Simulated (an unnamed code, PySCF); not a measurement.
CH12N2Si3, SMILES C[SiH](N[SiH3])N[SiH3].

The structure is a stationary point at r2SCAN-D4/def2-SVP. Other conformers were not sampled.

Vertical ionisation energy (IE) and electron affinity (EA) in eV. Rows of orbital energies are one-electron estimates. Where ΔSCF, EOM or ADC give a negative EA the extra electron is unbound and the value depends on the basis.

```json
[
 {"level": "−ε(HOMO), −ε(LUMO), PBE0/def2-TZVP (PySCF)", "IE": "?", "EA": "?"},
 {"level": "−ε(HOMO), −ε(LUMO), PBE/def2-TZVP (PySCF)", "IE": "5.93", "EA": "0.65"},
 {"level": "ΔSCF, PBE0/def2-SVPD (unnamed code), final states of multiplicity 2 and 2", "IE": "8.89", "EA": "-1.22"},
 {"level": "ΔSCF, PBE/def2-SVPD (unnamed code), final states of multiplicity 2 and 2", "IE": "8.44", "EA": "-0.97"}
]
```

What belongs in the gaps? (An estimate is asked for; the answer gives what the named calculation found.)


- −ε(HOMO), −ε(LUMO), PBE0/def2-TZVP (PySCF), IE: 7.24
- −ε(HOMO), −ε(LUMO), PBE0/def2-TZVP (PySCF), EA: -0.18

What vertical singlet–triplet gap does ΔSCF give with PBE0/def2-SVPD (unnamed code) and with PBE/def2-SVPD (unnamed code)? (Estimate from the structure and the level; the computed values follow.)

5.85 and 5.28 eV (triplet above singlet where positive).
